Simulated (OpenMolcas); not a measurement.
Pa3+ among 6 point charges of -1 e arranged as a trigonal antiprism (D3d), with a polar angle of 47.6° against the regular 54.74°.

- Program: OpenMolcas 26.06
- Method: SS-CASPT2, IPEA 0.25 Eh, imaginary shift 0.1 Eh (closed shells correlated: 6s 6p)
- Basis: ANO-RCC-VTZP [9s8p6d4f2g1h]
- Scalar Hamiltonian: DKH2, point nucleus
- Active space: 2 electrons in 7 orbitals (5f)
- State averaging: 2S+1 = 3 even, 21 roots; 2S+1 = 1 even, 28 roots kept (CI in the orbitals of an earlier block)
- Spin-orbit coupling: RASSI with atomic mean-field integrals over the reference wave functions

All point charges move together. At R = 2.65 Å the width of the lowest J multiplet is 1674 cm-1, and at R = 2.93 Å it is 1221 cm-1.

A third run gives 1996 cm-1. What distance was it run at?

With a power law R^-n the two known points give n = -ln(1221 / 1674) / ln(2.93 / 2.65) = 3.14. Then R = 2.65 × (1674 / 1996)^(1/3.14) = 2.506 Å. The run was at 2.47 Å, so the estimate is off by +0.036 Å.

Roots that are degenerate in the reference are averaged as groups; the widest CASPT2 spread within a group is 150 cm-1 (the 2-fold group of multiplicity 3 near 61.9 cm-1 above the lowest state of its run, R = 2.47). Shifts and gaps below about the spread of the groups concerned are not significant. Over all roots computed the reference weight is 0.84 to 0.93 in R = 2.47, 0.83 to 0.93 in R = 2.65, 0.84 to 0.93 in R = 2.93; the roots of lowest weight are the least certain, and an intruder state may touch them. Point charges carry no covalency, so the field is a model and not that of real ligands. No measured value stands beside these numbers.

Cost: 3 timed runs behind this needed 28 to 43 s of wall time each, on one thread (processor not recorded). Launch command of the longest: `OMP_NUM_THREADS=1 MOLCAS_MEM=2252 MOLCAS_PROJECT=a pymolcas a.inp > a.log`.
